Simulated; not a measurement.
Results of a calculation; reference values are marked as such.
All-electron atom: Hf4+ in [Xe] 4f14.

Code: a radial shooting solver on a logarithmic mesh with Libxc functionals. Model: Dirac Kohn-Sham, PBE, spin-unpolarised, spherical densities, finite nucleus; Fermi nuclear charge, rms radius 5.347 fm.

Energy parts (hartree):
part                       energy
total                 -15092.7900
kinetic                16876.4288
electron-nucleus      -37479.4902
Hartree                 5818.8221
exchange-correlation    -308.5507

Orbitals (lengths in bohr, moments of r in powers of bohr):
| orbital | occ. | eigenvalue (hartree) | <r^4> | <r> | <1/r> |
|---|---|---|---|---|---|
| 1s1/2 | 2 | -2396.778 | 6.627e-07 | 0.01899 | 83.78 |
| 2s1/2 | 2 | -410.9096 | 0.0001002 | 0.07978 | 20.31 |
| 2p1/2 | 2 | -392.5902 | 0.00006068 | 0.06612 | 20.28 |
| 2p3/2 | 4 | -348.7920 | 0.00008642 | 0.07385 | 17.23 |
| 3s1/2 | 2 | -94.78491 | 0.003733 | 0.2082 | 7.451 |
| 3p1/2 | 2 | -86.64646 | 0.003311 | 0.1981 | 7.367 |
| 3p3/2 | 4 | -77.25992 | 0.004304 | 0.2124 | 6.581 |
| 3d3/2 | 4 | -63.45964 | 0.002954 | 0.1863 | 6.472 |
| 3d5/2 | 6 | -61.41222 | 0.003201 | 0.1908 | 6.284 |
| 4s1/2 | 2 | -20.29950 | 0.08938 | 0.4682 | 3.123 |
| 4p1/2 | 2 | -16.96224 | 0.09869 | 0.4747 | 3.012 |
| 4p3/2 | 4 | -14.81544 | 0.1288 | 0.5076 | 2.739 |
| 4d3/2 | 4 | -9.32539 | 0.1714 | 0.5287 | 2.519 |
| 4d5/2 | 6 | -8.93233 | 0.1868 | 0.5402 | 2.452 |
| 5s1/2 | 2 | -3.95567 | 2.958 | 1.125 | 1.192 |
| 5p1/2 | 2 | -2.99550 | 4.546 | 1.239 | 1.068 |
| 5p3/2 | 4 | -2.69492 | 6.078 | 1.334 | 0.9777 |
| 4f5/2 | 6 | -2.16082 | 0.7915 | 0.6636 | 1.941 |
| 4f7/2 | 8 | -2.09635 | 0.8568 | 0.6750 | 1.911 |

The highest occupied level is 4f7/2 at -57.045 eV. The density falls to 0.001 e/bohr^3 at r = 2.88 bohr.

The calculation behind this took 0.2 s (wall time) on one thread (processor not recorded).
